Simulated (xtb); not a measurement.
xtb input (GFN2-xTB):

```bash
xtb mol.xyz --gfn 2 --ohess tight --chrg 0 --uhf 1
```
mol.xyz:
```
17

C      2.87473170     0.18485519     0.09692422
C      1.54637772    -0.44753972     0.55197192
C      0.33835421     0.30102676    -0.11931409
C     -1.02874118    -0.28716692     0.39155688
C     -2.18441656     0.40417617    -0.28737212
O     -3.36181481    -0.13939096     0.22484985
H      2.96993538     0.02626773    -1.02729482
H      3.64939317    -0.39704058     0.51881001
H      2.93094208     1.23705443     0.30528821
H      1.50574734    -1.50443923     0.34303376
H      0.35899277     0.18328762    -1.17968076
H      0.37420087     1.32775433     0.09009074
H     -1.07753461    -0.20684831     1.44078619
H     -1.05682648    -1.35726787     0.14619614
H     -2.20207355     0.26137416    -1.37315845
H     -2.22059007     1.49938352    -0.03702664
H     -3.40435943    -1.05719216    -0.03127019
```

End of the output:

```
   ------------------------------------------------------------------------
    298.15    0.955970E-02    0.157123E+00    0.428240E-01    0.114299E+00
   ------------------------------------------------------------------------

         :::::::::::::::::::::::::::::::::::::::::::::::::::::
         ::                  THERMODYNAMIC                  ::
         :::::::::::::::::::::::::::::::::::::::::::::::::::::
         :: total free energy         -20.180727955564 Eh   ::
         ::.................................................::
         :: total energy              -20.295027152476 Eh   ::
         :: zero point energy           0.147563540290 Eh   ::
         :: G(RRHO) w/o ZPVE           -0.033264343378 Eh   ::
         :: G(RRHO) contrib.            0.114299196912 Eh   ::
         :::::::::::::::::::::::::::::::::::::::::::::::::::::

optimized geometry written to: xtbopt.xyz

           -------------------------------------------------
          | TOTAL ENERGY              -20.295027152476 Eh   |
          | TOTAL ENTHALPY            -20.137903913357 Eh   |
          | TOTAL FREE ENERGY         -20.180727955564 Eh   |
          | GRADIENT NORM               0.000338447971 Eh/α |
          | HOMO-LUMO GAP               9.201903799097 eV   |
           -------------------------------------------------

------------------------------------------------------------------------
------------------------------------------------------------------------
 total:
 SCF:
 ANC optimizer:
 analytical hessian:
```
